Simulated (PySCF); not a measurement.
Planning a geometry optimisation on `CC[Te]CC`.

Method: PBE0-D3(BJ)/def2-SVP geometry optimisation, gas phase, def2 core potentials past Kr (PySCF 2.14.0). Work: geometry optimisation from a GFN2-xTB start shaken at random, density fitting. The input is one job of a driver script: a line of settings, then coordinates in Å.

Input:
```
{"job": {"xc": "PBE0", "basis": "def2-SVP", "d3": "d3bj", "grid": 1, "maxiter": 30, "shake": 0.01, "kind": "geom"}, "charge": 0, "multiplicity": 1}
C     -2.231000    -0.414060     0.149150
C     -1.421380     0.712040    -0.467760
Te    -0.109460     0.016900    -2.056440
C      1.450860    -0.714080    -0.659910
C      2.245080     0.382430    -0.050280
H     -2.886650     0.014960     0.936870
H     -2.885000    -0.846560    -0.604500
H     -1.604340    -1.159320     0.567590
H     -0.800800     1.199460     0.310750
H     -2.056560     1.472320    -0.900360
H      2.039390    -1.399100    -1.213320
H      0.911450    -1.287250     0.119820
H      2.951330    -0.017670     0.642410
H      2.764670     0.947420    -0.801130
H      1.617080     1.075120     0.514220
```

Hardware: one thread, Arm Neoverse V2 (aarch64), shared host. PySCF's memory limit was set to 2320 MB.

The basis has 132 functions.

Question: Which is nearest to the wall time?
A. 67 min
B. 67 s
C. 9.0 min

Answer: B. The run took 67 s. The run took 10 energy-and-gradient evaluations and 69 SCF cycles, 6.7 s an evaluation on average.

How much memory does it need at the peak?

About 0.58 GiB. Peak memory is the resident size of the whole Python process, interpreter and libraries included.

Other jobs ran on the host; a repeat could differ by tens of per cent or more.
